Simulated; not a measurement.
Reactions of C₂H₇AlS (`[CH3][AlH][S]C`).

Gas-phase electronic energies from the program, PBE0-D4/def2-TZVP geometries. CBS: MP2 limit from def2 TZ/QZ plus the TZ coupled-cluster correction, frozen cores. This one scheme is used for every species. DFT in def2-TZVPP. B3LYP here is the variant with VWN-RPA as its local correlation; programs differ in this. def2 core potentials past Kr. For Br, Ge, Se, Sn outer-core shells are correlated without core-valence functions, which leaves a few kJ/mol of doubt a bond. Scalar relativity is left out up to krypton. One conformer a species, not always the lowest.

```tsv
reaction	CCSD(T)/CBS(def2) (kcal/mol)
`[CH3][AlH][S]C` + `Cl[SiH2][GeH3]` → `[CH3][AlH][Cl]` + `CS[SiH2][GeH3]`	-6.0
`[CH3][AlH][S]C` + `C[SeH]` → `[CH3][AlH][Se]C` + CH₃SH	-2.3
`[CH3][AlH][S]C` + HBr → `[CH3][AlH][Br]` + CH₃SH	-14.0
`[CH3][AlH][S]C` + BH₃ → `[BH2][AlH][S]C` + CH₄	4.9
`[CH3][AlH][S]C` + `C#COC=O` → `C#C[O][AlH][CH3]` + `CSC=O`	?
`[CH3][AlH][S]C` + `C[B](F)[GeH3]` → `[CH3][AlH][B](F)[GeH3]` + `CSC`	52.0
`[CH3][AlH][S]C` + `[SiH3][SnH3]` → `[CH3][AlH][SnH2][SiH3]` + CH₃SH	?
`[CH3][AlH][S]C` + `BB(C)O` → `BB(C)OC` + `C[S][AlH2]`	22.7
`[CH3][AlH][S]C` + `F[SiH](F)[SiH3]` → `C[Si](F)(F)[SiH3]` + `C[S][AlH2]`	?
`[CH3][AlH][S]C` + `OBO[SiH2][SiH3]` → `[CH3][AlH][O][SiH2][SiH3]` + `CSBO`	3.4
```

Question: Fill in the missing values. (An estimate is asked.)

Answer: Computed: `[CH3][AlH][S]C` + `C#COC=O` → `C#C[O][AlH][CH3]` + `CSC=O`: -14.7 kcal/mol; `[CH3][AlH][S]C` + `[SiH3][SnH3]` → `[CH3][AlH][SnH2][SiH3]` + CH₃SH: +15.2 kcal/mol; `[CH3][AlH][S]C` + `F[SiH](F)[SiH3]` → `C[Si](F)(F)[SiH3]` + `C[S][AlH2]`: -3.1 kcal/mol.

Largest T1 diagnostic: 0.016, for `C#COC=O`.

Wall times of runs on species here (2 to 14 atoms): PBE0-D4/def2-TZVPP single point (28 runs), 0.25 to 6 s each; PBE0-D4/def2-TZVP vibrational analysis (23 runs), 1.7 s to 4.1 min each. They ran on 2 to 4 threads of various AMD EPYC, Arm Neoverse and Intel Xeon processors (where recorded). Some hosts were shared, so the times are rough. The program was a development build.
